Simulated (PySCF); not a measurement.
Species: C₃H₈SSi.
Z-matrix (Å and degrees, PBE0-D3(BJ)/def2-SVP geometry), rows numbered from 1:
```
C 
C   1  1.3375
C   2  1.4914  1  125.37
Si  3  1.8956  2  110.80  1   -97.63
S   4  2.1449  3  109.71  2    62.35
H   1  1.0949  2  121.52  3    -3.26
H   1  1.0928  2  121.26  3   177.74
H   2  1.0976  1  118.49  3  -176.64
H   3  1.1035  2  111.34  1   142.68
H   3  1.1019  2  111.63  1    21.95
H   4  1.4922  3  111.39  2   179.03
H   4  1.4956  3  109.01  2   -60.55
H   5  1.3544  4   92.90  3   -49.69
```

Method used: PBE0-D3(BJ)/def2-SVP geometry optimisation, gas phase (PySCF).

Take the most abundant isotopes and a rigid rotor. The values belong to one conformer with, in the numbering `[CH2:1]=[CH:2][CH2:3][SiH2:4][SH:5]`, C1–C2–C3–Si4 -98°, C2–C3–Si4–S5 62°, C3–Si4–S5–H -50°.

(1) Give the principal moments of inertia and the rotational constants in MHz.

(2) Classify the top.

(3) Is it planar, by Δ = Ic − Ia − Ib?

(4) Give the other two planar moments, Paa and Pbb, and the rms extents of the mass along the axes.

(5) Give the coordinates in the principal-axis frame, origin at the centre of mass.

(6) Predict some low-J microwave lines.

(7) Estimate the classical rotational partition function at 10 K, 50 K and 298.15 K.

Answers

(1) Ia = 118.78, Ib = 247.18, Ic = 338.60 u·Å²; 505379 MHz·u·Å²/I gives A = 4255, B = 2045, C = 1493 MHz.

(2) An asymmetric top. Ray's parameter κ = (2B − A − C)/(A − C) = -0.600; −1 is the prolate and +1 the oblate limit.

(3) Not planar: Δ = Ic − Ia − Ib = -27.36 u·Å². For a rigid frame Δ = −2 Σ m c², so Σ m c² = 13.68 u·Å² lies off the ab plane: 8.86 from hydrogen and 4.82 from heavier atoms. The atom farthest from that plane is 1.57 Å away.

(4) Paa = Σ m a² = (Ib + Ic − Ia)/2 = 233.50 and Pbb = Σ m b² = (Ia + Ic − Ib)/2 = 105.10 u·Å². With the mass M = 104.01 u, the rms extents √(P/M) along a, b and c are 1.50, 1.01, 0.36 Å.

(5) The sense of each axis is arbitrary; atoms in the order of the calculation.
```json
{"atom": "C1", "mass (u)": "12.000", "a (Å)": "-2.202", "b (Å)": "1.225", "c (Å)": "0.032"}
{"atom": "C2", "mass (u)": "12.000", "a (Å)": "-1.927", "b (Å)": "-0.040", "c (Å)": "-0.307"}
{"atom": "C3", "mass (u)": "12.000", "a (Å)": "-1.103", "b (Å)": "-0.989", "c (Å)": "0.496"}
{"atom": "Si4", "mass (u)": "27.977", "a (Å)": "0.679", "b (Å)": "-1.044", "c (Å)": "-0.149"}
{"atom": "S5", "mass (u)": "31.972", "a (Å)": "1.584", "b (Å)": "0.889", "c (Å)": "0.059"}
{"atom": "H6", "mass (u)": "1.008", "a (Å)": "-1.867", "b (Å)": "1.648", "c (Å)": "0.985"}
{"atom": "H7", "mass (u)": "1.008", "a (Å)": "-2.785", "b (Å)": "1.875", "c (Å)": "-0.626"}
{"atom": "H8", "mass (u)": "1.008", "a (Å)": "-2.286", "b (Å)": "-0.412", "c (Å)": "-1.275"}
{"atom": "H9", "mass (u)": "1.008", "a (Å)": "-1.508", "b (Å)": "-2.014", "c (Å)": "0.445"}
{"atom": "H10", "mass (u)": "1.008", "a (Å)": "-1.060", "b (Å)": "-0.693", "c (Å)": "1.556"}
{"atom": "H11", "mass (u)": "1.008", "a (Å)": "1.521", "b (Å)": "-1.973", "c (Å)": "0.660"}
{"atom": "H12", "mass (u)": "1.008", "a (Å)": "0.668", "b (Å)": "-1.507", "c (Å)": "-1.571"}
{"atom": "H13", "mass (u)": "1.008", "a (Å)": "0.538", "b (Å)": "1.517", "c (Å)": "-0.531"}
```

(6) The dipole components are |μa| = 1.61 D, |μb| = 0.67 D, |μc| = 0.20 D. The squared components, which scale the intensities, stand as 1.00 : 0.17 : 0.01 (a : b : c). Some lines, for components of 0.1 D or more:

| type | branch | J(Ka,Kc) | MHz | lower level (cm⁻¹) |
| --- | --- | --- | --- | --- |
| a | Q | 3(2,1) ← 3(2,2) | 440 | 1.040 |
| a | Q | 2(1,1) ← 2(1,2) | 1656 | 0.409 |
| a | Q | 3(1,2) ← 3(1,3) | 3303 | 0.734 |
| b | Q | 2(1,1) ← 2(0,2) | 3405 | 0.351 |
| b | R | 3(1,2) ← 2(2,1) | 4747 | 0.686 |
| c | R | 1(1,0) ← 0(0,0) | 6299 | 0.000 |
| b | Q | 3(2,1) ← 3(1,2) | 6305 | 0.844 |
| b | R | 3(0,3) ← 2(1,2) | 8513 | 0.409 |
| b | R | 2(1,2) ← 1(0,1) | 8732 | 0.118 |
| a | R | 3(1,3) ← 2(1,2) | 9730 | 0.409 |
| c | R | 2(1,1) ← 1(0,1) | 10388 | 0.118 |
| a | R | 3(2,2) ← 2(2,1) | 10611 | 0.686 |
| b | Q | 3(3,0) ← 3(2,1) | 12053 | 1.054 |
| b | R | 2(2,1) ← 1(1,0) | 14257 | 0.210 |
| c | R | 2(2,0) ← 1(1,0) | 14348 | 0.210 |
| c | R | 2(2,1) ← 1(1,1) | 14809 | 0.192 |
| b | R | 3(2,1) ← 2(1,2) | 19338 | 0.409 |
| c | R | 3(3,0) ← 2(2,0) | 23014 | 0.689 |

(7) Point group C1, symmetry number σ = 1; q = (√π/σ)·√((kT/h)³/(ABC)), k/h = 20836.6 MHz/K: 1480 at 10 K, 16500 at 50 K, 241000 at 298.15 K.

Stationary, but not proved a minimum. These are rigid-rotor constants of the computed structure; measured ground-state constants (B0) also hold zero-point vibration.

Timing: the PBE0-D3(BJ)/def2-SVP geometry optimisation behind this (13 atoms in its input) took 53 s of wall time on one thread of Arm Neoverse V1, with a peak memory of 0.52 GiB. The host was shared with other jobs, which can slow a run.
